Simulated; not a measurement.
The numbers below are computed, except where a source is named.
Polarisability of the rutherfordium ion Rf3+, [Rn] 5f14 7s1, at imaginary frequency. Level of theory: scalar-relativistic Kohn-Sham, LDA (Slater exchange, Perdew-Wang correlation), spin-unpolarised, spherical densities, finite nucleus; Fermi nuclear charge, rms radius 5.95 fm (estimated from 0.836 A^(1/3) + 0.57 fm) (a radial shooting solver on a logarithmic mesh with Libxc functionals). Response by self-consistent Sternheimer equations with the Hartree and adiabatic LDA kernel, the relativistic mass of each level held fixed and spin-orbit coupling left out.

w (hartree),alpha1(iw) (bohr^3),alpha2(iw) (bohr^5)
0.00266,14.74,282.2
0.0143,14.73,263.5
0.0360,14.63,196.6
0.0697,14.32,119.9
0.118,13.61,75.80
0.186,12.31,55.07
0.280,10.44,43.87
0.413,8.338,35.42
0.605,6.394,27.30
0.892,4.777,19.46
1.35,3.419,12.70
2.12,2.233,7.467
3.59,1.239,3.709
6.94,0.5123,1.361
17.5,0.1189,0.2757

Static values: alpha1 = 14.75 bohr^3 (2.185 angstrom^3; uncoupled 24.22), alpha2 = 282.9 bohr^5, alpha3 = 637.1 bohr^7. C6 = 94.74, C8 = 2771, triple-dipole C9 = 885.9 atomic units. One-pole (London) frequency 4 C6 / (3 alpha1^2) = 0.581 hartree, against 1.044 for minus the highest occupied eigenvalue.

The calculation behind this took 1.2 s on one thread (processor not recorded).
